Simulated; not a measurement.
The numbers below are computed, except where a source is named.
Ionisation ladder of lanthanum, from La to La33+ (ions without a valid solution omitted). Each ion is in the ground configuration listed by NIST, and IE = E(next ion) - E(this ion). Level of theory: scalar-relativistic Kohn-Sham, SCAN, spin-polarised, spherical densities, finite nucleus; open shells are filled with parallel spins first (spin-orbit coupling, left out, can overturn this in heavy ions); meta-GGA in the generalised Kohn-Sham scheme; Fermi nuclear charge, rms radius 4.855 fm (a radial shooting solver on a logarithmic mesh with Libxc functionals).

species	configuration	E (hartree)	IE, Delta-SCF (eV)	IE, NIST (eV)	kind	error (eV)
La	[Xe] 5d1 6s2	-8494.4667	5.419	5.577	exp.	-0.158
La+	[Xe] 5d2	-8494.2675	11.034	11.185	exp.	-0.151
La2+	[Xe] 5d1	-8493.8620	18.623	19.177	exp.	-0.554
La3+	[Xe]	-8493.1776	51.009	50.0	semi-emp.	+1.059
La4+	[Kr] 4d10 5s2 5p5	-8491.3031	62.696	62	semi-emp.	+1.096
La11+	[Kr] 4d10	-8462.8899	278.18	275	theory	+3.2
La12+	[Kr] 4d9	-8452.6670	306.33	303	theory	+3.3
La13+	[Kr] 4d8	-8441.4096	335.01	332	theory	+3.0
La14+	[Kr] 4d7	-8429.0981	364.12	364	theory	+0.1
La15+	[Kr] 4d6	-8415.7168	393.65	393	theory	+0.6
La16+	[Kr] 4d5	-8401.2506	435.20	431	theory	+4.2
La17+	[Kr] 4d4	-8385.2572	466.96	464	theory	+3.0
La18+	[Kr] 4d3	-8368.0967	499.18	498	theory	+1.2
La19+	[Kr] 4d2	-8349.7522	531.83	533	theory	-1.2
La20+	[Kr] 4d1	-8330.2078	564.79	566	theory	-1.2
La21+	[Kr]	-8309.4520	705.69	696	theory	+9.7
La22+	[Ar] 3d10 4s2 4p5	-8283.5185	739.59	731	theory	+8.6
La29+	[Ar] 3d10	-8058.5664	1810.7	1800	theory	+10.7
La30+	[Ar] 3d9	-7992.0258	1896.4	1884	theory	+12.4
La31+	[Ar] 3d8	-7922.3349	1983.0	1974	theory	+9.0
La32+	[Ar] 3d7	-7849.4615	2070.3	2069	theory	+1.3
La33+	[Ar] 3d6	-7773.3782	2158.3	2162	theory	-3.7

Reference values: NIST Atomic Spectra Database (exp. = measured, semi-emp. = semi-empirical, theory = theoretical value adopted there). Errors are taken from the NIST values before rounding. The ionisation energy per charge of the ion left behind rises most, in proportion, at La3+ ([Xe]), from 6.208 to 12.752 eV. Against the entries that are not theoretical the mean signed error is -0.6 % and the largest -2.9 %. Open shells are spherical and high-spin; term and fine-structure splittings are not resolved. Spin-orbit splitting is averaged out at the scalar-relativistic level.

Cost: 25 timed runs behind this took 0.12 to 0.43 s of wall time each (median 0.19 s), on one thread (processor not recorded).
